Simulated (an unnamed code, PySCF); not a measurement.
Species: iodo(trimethyl)germane, C$_{3}$H$_{9}$GeI (charge 0, singlet). SMILES: [CH3][Ge]([CH3])([CH3])[I]
Structure (B3LYP-D3(BJ)/def2-TZVP (unnamed code) minimum search):
```
Ge
C 1 1.9603
H 2 1.0889 1 110.13
H 2 1.0889 3 108.91 1 -120.87
H 2 1.0917 3 109.05 4 -118.90
C 1 1.9603 2 112.10 3 56.38
H 6 1.0889 1 110.13 2 -176.52
H 6 1.0889 7 108.91 1 -120.87
H 6 1.0917 7 109.05 8 -118.90
C 1 1.9603 2 112.10 3 -176.52
H 10 1.0889 1 110.13 2 176.52
H 10 1.0889 11 108.91 1 120.87
H 10 1.0917 11 109.05 12 118.90
I 1 2.5704 2 106.69 3 -60.07
```
Charge 0, spin multiplicity 1.

Quantity: vertical triplet-singlet gap, E(triplet) - E(singlet), in eV. Conventions: def2 sets with scalar-relativistic core potentials past Kr; six Cartesian d functions in 6-31G* and its kin unless marked 5d; STO-3G and 3-21G all-electron and non-relativistic; LANL2DZ with its own core potentials from Na on; open shells spin-unrestricted; each state is the SCF solution reached for its charge and spin; valence correlation only (noble-gas shells and the d and f shells of earlier blocks); dispersion terms only where a functional's name holds one; no spin-orbit coupling. Ab initio and DFT rows: single points at B3LYP-D3(BJ) geometries (unnamed code). Levels can end on unlike triplets.

```csv
level,program,"vertical triplet-singlet gap, E(triplet) - E(singlet) (eV)"
HF/6-31G* with LANL2DZ past Ar,unnamed code,5.47
PBE/6-31G* with LANL2DZ past Ar,unnamed code,5.28
B3LYP/STO-3G,unnamed code,6.07
B3LYP/6-31G* with LANL2DZ past Ar,unnamed code,5.45
M06-2X/6-31G* with LANL2DZ past Ar (5d),PySCF,5.76
MP2/6-31G* with LANL2DZ past Ar,unnamed code,5.70
PBE0/def2-TZVPD,unnamed code,5.12
wB97M-V/def2-TZVPD,unnamed code,5.25
wB97X-V/def2-TZVPD,unnamed code,5.38
```

No value to compare with is used here. The 6 habitual levels span 5.28 (PBE/6-31G* with LANL2DZ past Ar) to 6.07 eV (B3LYP/STO-3G); wB97X-V/def2-TZVPD gives 5.38.

The levels are drawn from those run, B3LYP/6-31G* more often than the rest, none by its result; left out are runs that failed, that the program found above a lower state of the same kind, or whose <S^2> lies over 0.5 above the pure value.
